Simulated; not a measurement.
Values are calculated unless marked as measured or tabulated.
At, configuration [Hg] 6p5 (the NIST ground configuration). Level of theory: Dirac Kohn-Sham, PBE, spin-unpolarised, spherical densities, point nucleus; open shells are shared between the two j in proportion to 2j + 1; speed of light set to 205.554 atomic units (1.5 times the physical value, a model run) (a radial shooting solver on a logarithmic mesh with Libxc functionals).

Radial electron density D(r) = 4 pi r^2 rho(r):

r (bohr)  D(r) (e/bohr)
0.001266          11.34
0.001729          18.49
0.002343          28.97
0.003176          43.74
0.004304          62.83
0.005833          84.46
0.007969          104.5
0.0108            115.3
0.01464           113.6
0.01984           106.1
0.02688           110.8
0.03673           137.1
0.04978           157.9
0.06746           144.2
0.09143           129.5
0.1239            147.9
0.1693            132.2
0.2294            91.03
0.3109            102.8
0.4214            86.90
0.5711            41.14
0.774             29.27
1.057             20.54
1.433             9.208
1.942             4.985
2.632             2.953
3.567             1.114
4.873            0.2207
6.605           0.02264
8.951         0.0009018

D(r) has 4 maxima, at r = 0.0120, 0.0514, 0.135, 0.340 bohr, and minima at 0.0217, 0.0885, 0.243 bohr, inside which lie 1.95, 11.24, 30.35 electrons.

Cost: the calculation behind this took 0.18 s of wall time on one thread of Arm Neoverse V2. The host was shared, so the time is rough.
